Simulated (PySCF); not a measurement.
Trends in electronic spectra. Method: TDDFT wB97X-D/def2-SVPD, vertical, gas phase, core orbitals frozen in the response (PySCF 2.14.0, density-fitted response routines). Geometries: GFN2-xTB; one conformer of each isolated species. Triplets are in the Tamm–Dancoff approximation. 'Strongest' means the level of largest summed f among the lowest 8 singlets; it needn't be the same kind of state in each. Ions are computed without counter-ions or solvent.

Question: Rank by computed LUMO energy, lowest first.
A. `C=C(F)C[C+]1C=C1`
B. `FC1=CC=C[CH+]C1`
C. `C=C(C)c1[cH+]c1F`
D. `FC1=CC[CH+]C=C1`
E. `C(#C)/C(=C/[CH+]C)F`

Answer: E (-7.32 eV), D (-7.16 eV), B (-6.94 eV), C (-5.85 eV), A (-5.17 eV).

```
           SMILES  LUMO (eV)  S1 (eV)  first f ≥ 0.01 (nm)  f (strongest)  T1 (eV)  strongest (eV)    S1 mainly
C#C/C(F)=C/[CH+]C      -7.32     3.64                  289           0.66     2.35            4.28  H-1→L (95%)
  FC1=CC[CH+]C=C1      -7.16     3.81                  325           0.41     2.06            7.11    H→L (98%)
  FC1=CC=C[CH+]C1      -6.94     3.96                  313           0.56     2.35            7.35    H→L (98%)
 C=C(C)c1[cH+]c1F      -5.85     5.27                  235           0.37     3.06            5.27    H→L (98%)
  C=C(F)C[c+]1cc1      -5.17     4.57                  271           0.21     3.97            7.30    H→L (90%)
```

H and L stand for HOMO and LUMO.

Run times: 5 timed runs behind this (TDDFT wB97X-D/def2-SVPD; inputs of 13 atoms) took 22 to 33 s of wall time each (median 26 s), on one thread of various Arm Neoverse and Intel Xeon processors (where recorded). Some hosts were shared, so the times are rough.
